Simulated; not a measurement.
Isolated molecules relaxed with PBE0-D4/def2-TZVP; ΔE leaves out vibrations. CCSD(T)/CBS is the MP2 limit (def2-TZVPP, def2-QZVPP) plus CCSD(T) − MP2 in def2-TZVPP, frozen cores. For Ga outer-core shells are correlated without core-valence functions, which leaves a few kJ/mol of doubt a bond. Scalar relativity is left out up to krypton. One conformer a species, not always the lowest.

Reaction (formal exchange of groups at a C–Ga bond): `C[NH][Ga]([CH3])[CH3]` + `[NH2][ZnH]` → `[CH3][Zn][NH2]` + `C[NH][GaH][CH3]`

`C[NH][Ga]([CH3])[CH3]`:

```xyz
15

C     0.601    2.239    0.373
N    -0.437    1.241    0.317
Ga   -0.262   -0.535   -0.072
C    -1.911   -1.607   -0.056
C     1.563   -1.162   -0.461
H     0.448    3.051   -0.352
H     0.694    2.699    1.365
H     1.568    1.784    0.141
H    -1.351    1.613    0.524
H    -1.831   -2.426    0.663
H    -2.086   -2.056   -1.037
H    -2.783   -1.005    0.205
H     2.222   -0.984    0.393
H     1.582   -2.229   -0.689
H     1.982   -0.623   -1.314
```

`[NH2][ZnH]`:

```xyz
5

N     0.415   -0.669    0.281
Zn   -0.289    0.867   -0.389
H     0.258   -1.544   -0.195
H     0.402   -0.836    1.276
H    -0.786    2.182   -0.973
```

`[CH3][Zn][NH2]`:

Cartesian coordinates in Å:
```
C 0.779 -1.100 0.912
Zn -0.121 0.221 -0.164
N -0.868 1.541 -1.173
H 1.599 -1.559 0.355
H 0.094 -1.893 1.219
H 1.200 -0.646 1.813
H -1.656 2.055 -0.806
H -1.027 1.380 -2.156
```

`C[NH][GaH][CH3]`:

Z-matrix (Å, degrees):
```
C
N 1 1.442
H 1 1.098 2 112.5
H 1 1.098 2 112.5 3 -121.6
H 1 1.092 2 110.0 3 119.2
Ga 2 1.821 1 128.6 3 -119.1
H 2 1.008 1 112.9 3 60.8
C 6 1.963 2 118.9 1 0.0
H 6 1.567 2 114.7 1 179.9
H 8 1.091 6 112.3 2 -2.3
H 8 1.093 6 110.3 2 -123.3
H 8 1.093 6 110.2 2 118.6
```

| species | HF/def2-QZVPP energy (Eh) |
| --- | --- |
| `C[NH][Ga]([CH3])[CH3]` | -2097.25762 |
| `[NH2][ZnH]` | -1834.05454 |
| `[CH3][Zn][NH2]` | -1873.11172 |
| `C[NH][GaH][CH3]` | -2058.19752 |

**Question.** Work out ΔE.

**Answer.** ΔE = (-1873.11172) + (-2058.19752) − (-2097.25762) − (-1834.05454) = 0.00292 Eh = +1.8 kcal/mol. CCSD(T)/CBS gives +1.3 kcal/mol.

Largest T1 diagnostic among the species: 0.016.

At CCSD(T), def2-SVP lies −1.0 kcal/mol from the extrapolated value and def2-TZVPP +0.4 kcal/mol. From BLYP to BHLYP (50 % exact exchange), in def2-TZVPP and without D4, ΔE moves by +1.2 kcal/mol. Leaving LDA and LC-ωPBE aside and taking each functional with its dispersion term where it has one, the values, not all of them listed here, spread over 1.2 kcal/mol, from PBE-D4 to BHLYP-D4.

Wall times of runs on species here (5 to 15 atoms): PBE-D4/def2-TZVPP single point (4 runs), 1.2 to 3.3 s each on 2 to 4 threads, plus one NVIDIA H100 GPU for one of the runs; LC-wPBE/def2-TZVPP single point (4 runs), 1.2 to 5.5 s each on 2 to 4 threads, plus one NVIDIA H100 GPU for one of the runs; MP2/def2-QZVPP single point (2 runs), 8.5 to 20 s each on 2 to 4 threads, plus one NVIDIA H100 GPU for one of the runs; PBE0-D4/def2-TZVP vibrational analysis (4 runs), 24 s to 2.4 min each on 2 to 4 threads, plus one NVIDIA H100 GPU for one of the runs. They ran on various AMD EPYC and Arm Neoverse processors (where recorded). Some hosts and some GPUs were shared with other jobs. The program was a development build.
